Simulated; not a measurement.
Computed with an electronic-structure code on PBE0-D4/def2-TZVP structures; ΔE is electronic, products minus reactants. CCSD(T)/CBS adds triple-zeta CCSD(T) − MP2 to the extrapolated MP2 energy (def2 sets, frozen cores). Elements past krypton have def2 core potentials. For Au outer-core shells are correlated without core-valence functions, which leaves a few kJ/mol of doubt a bond. Each species was taken in one conformer, which may not be the lowest.

Consider the substitution at a C–Si bond: `C[Si](O)(O)O` + `[OH][Au]` → `C[O][Au]` + `O[SiH](O)O`.

`C[Si](O)(O)O`:

```xyz
11

C     0.908   -0.839   -0.816
Si   -0.148    0.244    0.243
O     0.136    0.048    1.845
O    -1.753   -0.092    0.084
O     0.223    1.780   -0.188
H     0.701   -1.893   -0.622
H     0.734   -0.644   -1.878
H     1.965   -0.654   -0.613
H    -0.542   -0.415    2.338
H    -2.142   -0.014   -0.787
H    -0.084    2.478    0.393
```

`[OH][Au]`:

```xyz
3

O    -0.324   -0.561   -0.012
Au    1.109    0.575    0.670
H    -0.786   -0.014   -0.658
```

`C[O][Au]`:

```xyz
6

C     0.319   -0.221    0.308
O    -0.967   -0.230   -0.242
Au   -1.358    1.207   -1.514
H     0.534    0.677    0.900
H     0.357   -1.084    0.986
H     1.114   -0.350   -0.438
```

`O[SiH](O)O`:

```xyz
8

O    -0.183    1.614   -0.232
Si   -0.224    0.059    0.253
O     1.247   -0.664    0.341
O    -1.061   -0.818   -0.842
H     0.015    1.787   -1.154
H    -0.862    0.103    1.583
H     1.861   -0.350    1.005
H    -0.792   -1.731   -0.956
```

```
       species  CCSD(T)/CBS(def2) energy (Eh)
`C[Si](O)(O)O`                     -556.45185
    `[OH][Au]`                     -211.25768
    `C[O][Au]`                     -250.49639
  `O[SiH](O)O`                     -517.17167
```

**Question.** Work out ΔE.

**Answer.** ΔE = (-250.49639) + (-517.17167) − (-556.45185) − (-211.25768) = 0.04147 Eh = +108.9 kJ/mol.

Largest T1 diagnostic among the species: 0.033, so the coupled-cluster value is less sure than usual.

The D4 term adds +3.1 kJ/mol with B3LYP and +1.8 kJ/mol with PBE0; it sums over pairs of atoms, weighted by their polarisabilities, and B3LYP, whose exchange is more repulsive, gets the larger term. From PBE to PBE0 (25 % exact exchange), in def2-TZVPP and without D4, ΔE moves by +7.6 kJ/mol. At CCSD(T), def2-SVP lies −23.6 kJ/mol from the extrapolated value and def2-TZVPP −5.6 kJ/mol.

B3LYP here is the variant with VWN-RPA as its local correlation; programs differ in this.

Wall times of runs on species here (3 to 11 atoms): PBE0-D4/def2-TZVPP single point (4 runs), 1.2 to 2.9 s each; CCSD(T)/def2-SVP single point (4 runs), 1.7 to 2.5 s each; PBE0-D4/def2-TZVP relaxation (4 runs), 6.5 to 28 s each; CCSD(T)/def2-TZVPP single point (4 runs), 7 to 60 s each; PBE0-D4/def2-TZVP vibrational analysis (4 runs), 13 to 90 s each. They ran on 2 to 4 threads (processor not recorded). The program was a development build.
